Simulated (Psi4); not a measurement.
Psi4 was given this input:
```
memory 2 GB

molecule mol {
1 1
N    -0.000000   -0.000000   -0.561062
O     0.000000    0.000000    0.490929
}

set {
  basis def2-tzvpp
  reference rhf
  freeze_core true
}

energy('dlpno-mp2')
print_variables()
```

Problem. Predict the number of basis functions from DLPNO-MP2/def2-TZVPP (Psi4).

Solution. 62

Problem. Predict the total energy from DLPNO-MP2/def2-TZVPP.

Solution. -129.3729 Eh

Problem. Estimate the MP2 correlation energy that DLPNO-MP2/def2-TZVPP returns for this input.

Solution. -0.3992 Eh

Problem. Predict the nuclear repulsion energy from DLPNO-MP2/def2-TZVPP.

Solution. 28.1694 Eh
